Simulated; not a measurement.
Np XXXII, 62 electrons, occupied as [Kr] 4d10 4f14 5s2. Method: Dirac Kohn-Sham, PBE, spin-unpolarised, spherical densities, point nucleus; computed with a radial shooting solver on a logarithmic mesh with Libxc functionals. Some entries of the table are withheld. Estimate them.

orbital  occ.  eigenvalue (hartree)  r(max) (bohr)
1s1/2       2             -4405.018       0.007950
2s1/2       2             -853.1578        0.04770
2p1/2       2             -824.0325        0.03395
2p3/2       4             -675.3456        0.04302
3s1/2       2             -240.2189         0.1346
3p1/2       2             -227.0462         0.1246
3p3/2       4             -192.5701         0.1425
3d3/2       4                   (1)         0.1094
3d5/2       6                   (2)         0.1142
4s1/2       2             -84.74236         0.2985
4p1/2       2                   (3)         0.2942
4p3/2       4                   (4)         0.3282
4d3/2       4             -60.09572         0.3150
4d5/2       6             -58.37240         0.3246
4f5/2       6             -45.98019         0.2732
4f7/2       8             -45.51076         0.2773
5s1/2       2                   (5)         0.5924

Answer. 
(1) 3d3/2 eigenvalue (hartree): -171.9502
(2) 3d5/2 eigenvalue (hartree): -164.9834
(3) 4p1/2 eigenvalue (hartree): -78.77633
(4) 4p3/2 eigenvalue (hartree): -69.53917
(5) 5s1/2 eigenvalue (hartree): -40.44772

Time and hardware: the calculation behind this took 0.15 s on one thread (processor not recorded).
